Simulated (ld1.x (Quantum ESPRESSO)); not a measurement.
# Cutoff test, carbon (C), TM

```
Element                 : carbon
Generator               : ld1.x (Quantum ESPRESSO) 7.5
Type                    : norm-conserving Troullier–Martins (Kleinman–Bylander form)
Functional              : LDA (PZ)
Relativity              : scalar-relativistic
Frozen core             : [He]
Valence charge          : 4
Reference configuration : 2s1.75 2p2.25
Partial waves           : 2s (bound): rc 0.80 bohr; 2p (bound): rc 2.80 bohr; 3d channel at 0.45 Ry: rc 2.60 bohr
Local potential         : all-electron potential smoothed inside 2.65 bohr (lloc = -1)
Core correction         : none
```

The pseudo-atom Hamiltonian at the reference potential is diagonalised in spherical Bessel functions j_l(qr) that vanish at 20 bohr, with q² up to the cutoff. All-electron valence levels (Ry): 2s -1.0113, 2p -0.4062.

Question: How do the lowest levels (Ry) of each channel move with the cutoff, and are there ghosts?

Answer:

| cutoff (Ry) | s #1 | p #1 | d #1 | f #1 | f #2 | Σ f·Δε (mRy) |
| --- | --- | --- | --- | --- | --- | --- |
| 8 | -0.9394 | -0.2713 | 0.0738 | 0.1177 | 0.2542 | 429.2 |
| 18 | -0.9678 | -0.4049 | 0.0738 | 0.1177 | 0.2542 | 78.9 |
| 30 | -0.9850 | -0.4061 | 0.0738 | 0.1177 | 0.2542 | 46.1 |
| 50 | -0.9878 | -0.4062 | 0.0738 | 0.1177 | 0.2542 | 41.0 |
| 80 | -1.0006 | -0.4062 | 0.0738 | 0.1177 | 0.2542 | 18.6 |
| 120 | -1.0093 | -0.4062 | 0.0738 | 0.1177 | 0.2542 | 3.4 |
| 180 | -1.0100 | -0.4062 | 0.0738 | 0.1177 | 0.2542 | 2.1 |
| 300 | -1.0111 | -0.4062 | 0.0738 | 0.1177 | 0.2542 | 0.2 |
| 400 | -1.0112 | -0.4062 | 0.0738 | 0.1177 | 0.2542 | 0.0 |

Result: no extra level below or beside the all-electron valence levels (s, p, d, f tested); 10 mRy is reached at 100 Ry and 1 mRy at 230 Ry.

Its largest configuration-test error is +2076 meV.

Time and hardware: the run behind this took 0.97 s (wall time) on one thread (processor not recorded).
